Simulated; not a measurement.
The numbers below are computed, except where a source is named.
All-electron atom: the polonium ion Po+ in [Hg] 6p3. Code: a radial shooting solver on a logarithmic mesh with Libxc functionals. Model: scalar-relativistic Kohn-Sham, r2SCAN, spin-polarised, spherical densities, finite nucleus; open shells are filled with parallel spins first (spin-orbit coupling, left out, can overturn this in heavy ions); meta-GGA in the generalised Kohn-Sham scheme; Fermi nuclear charge, rms radius 5.5628 fm.

Radial electron density D(r) = 4 pi r^2 rho(r):

r (bohr),D(r) (e/bohr),spin D(r)
0.001735,29.39,-0.000275
0.002004,35.25,-0.000318
0.002333,42.38,-0.000362
0.002716,50.48,-0.000398
0.003162,59.50,-0.000416
0.003681,69.25,-0.000399
0.004285,79.46,-0.000321
0.004989,89.68,-0.000142
0.005808,99.32,0.000193
0.006761,107.7,0.000764
0.007871,114.0,0.00168
0.009163,117.6,0.00307
0.01067,118.1,0.00509
0.01242,115.8,0.00792
0.01446,111.4,0.0117
0.01683,106.9,0.0164
0.01959,104.6,0.0219
0.02263,106.5,0.0272
0.02634,114.2,0.0321
0.03067,127.5,0.0347
0.0357,143.1,0.0333
0.04156,155.9,0.0265
0.04838,160.6,0.0149
0.05633,154.8,0.00165
0.06557,141.5,-0.00693
0.07634,129.0,-0.00366
0.08887,126.1,0.0146
0.1035,135.1,0.0411
0.1204,147.8,0.0586
0.1402,150.5,0.0508
0.1632,135.2,0.0201
0.19,109.1,-0.00428
0.2212,89.50,0.0124
0.2555,87.70,0.0660
0.2974,97.93,0.111
0.3463,103.3,0.0883
0.4031,92.13,0.0171
0.4693,69.02,-0.00555
0.5463,46.99,0.0920
0.636,34.29,0.248
0.7404,29.48,0.303
0.8619,26.61,0.168
1.003,22.08,-0.0369
1.168,16.29,-0.0735
1.36,11.04,0.212
1.583,7.369,0.750
1.843,5.116,1.29
2.146,3.660,1.58
2.498,2.543,1.51
2.885,1.656,1.18
3.358,0.9199,0.743
3.91,0.4285,0.375
4.551,0.1618,0.149
5.299,0.04794,0.0457
6.168,0.01084,0.0106
7.181,0.001806,0.00178
8.36,0.0002124,0.000211

D(r) has 4 maxima, at r = 0.0102, 0.0480, 0.134, 0.341 bohr, and minima at 0.0199, 0.0854, 0.242 bohr, inside which lie 1.87, 10.96, 30.10 electrons.

Run time: the run behind this took 0.25 s of wall time on one thread (processor not recorded).
